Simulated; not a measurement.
`C=[C]([GaH2])[InH2]` + `N=C=O` → `O=C=[N][InH2]` + `C=[CH][GaH2]` at 500 K and 1 bar (ligand exchange at the In–C bond).

Isolated molecules relaxed with PBE0-D4/def2-TZVP; ΔE leaves out vibrations. CCSD(T)/CBS adds triple-zeta CCSD(T) − MP2 to the extrapolated MP2 energy (def2 sets, frozen cores). This one scheme is used for every species. def2 core potentials past Kr. For Ga, In outer-core shells are correlated without core-valence functions, which leaves a few kJ/mol of doubt a bond. Scalar relativity is left out up to krypton. One conformer a species, not always the lowest.

```json
{"species": "`C=[C]([GaH2])[InH2]`", "CCSD(T)/CBS energy (Eh)": "-2193.38903", "H − E (kJ/mol)": "198.2", "S (J/(mol·K))": "450.3"}
{"species": "`N=C=O`", "CCSD(T)/CBS energy (Eh)": "-168.51995", "H − E (kJ/mol)": "77.7", "S (J/(mol·K))": "264.2"}
{"species": "`O=C=[N][InH2]`", "CCSD(T)/CBS energy (Eh)": "-358.93890", "H − E (kJ/mol)": "100.6", "S (J/(mol·K))": "373.4"}
{"species": "`C=[CH][GaH2]`", "CCSD(T)/CBS energy (Eh)": "-2003.00582", "H − E (kJ/mol)": "178.3", "S (J/(mol·K))": "344.1"}
```

H − E and S are ideal-gas, rigid-rotor, harmonic terms from PBE0-D4/def2-TZVP, for one conformer and one mirror image of each species. 1 Eh = 2625.50 kJ/mol, R = 8.31446 J/(mol·K).

Problem. By hand: ΔE, ΔH, ΔS and ΔG.

Solution. ΔE = (-358.93890) + (-2003.00582) − (-2193.38903) − (-168.51995) = -0.03574 Eh = -93.8 kJ/mol. Δ(H − E) = 100.6 + 178.3 − 198.2 − 77.7 = 3.0, so ΔH = -90.8 kJ/mol. ΔS = 373.4 + 344.1 − 450.3 − 264.2 = 3.0 J/(mol·K). ΔG = -90.8 − 500 × (3.0)/1000 = -92.3 kJ/mol.

Problem. By hand: the equilibrium constant, and the temperature at which ΔG would vanish if ΔH and ΔS stayed fixed.

Solution. log₁₀ K = −ΔG/(RT ln 10) = 9.6. ΔH and −TΔS have one sign here, so there is no such temperature.

The number of gas molecules stays the same, so ΔS is small and ΔH decides. A doubt of 5 kJ/mol in ΔE shifts log₁₀ K by 0.5 here. Other conformers and mirror images would add mixing entropy, several J/(mol·K) or more a flexible species. These are equilibria of isolated gas molecules and say nothing of rates. Largest T1 diagnostic: 0.018 (customary marks: 0.02 for closed shells, 0.045 for open ones).

ΔS is within the doubt of such terms, so its sign, and with it that verdict, could turn.

Wall times of runs on species here (4 to 10 atoms): PBE0-D4/def2-TZVP relaxation (4 runs), 13 s to 1.7 min each; PBE0-D4/def2-TZVP vibrational analysis (4 runs), 16 s to 6.4 min each. They ran on 2 to 4 threads of various Arm Neoverse and Intel Xeon processors (where recorded). Some hosts were shared, and the program was a development build.
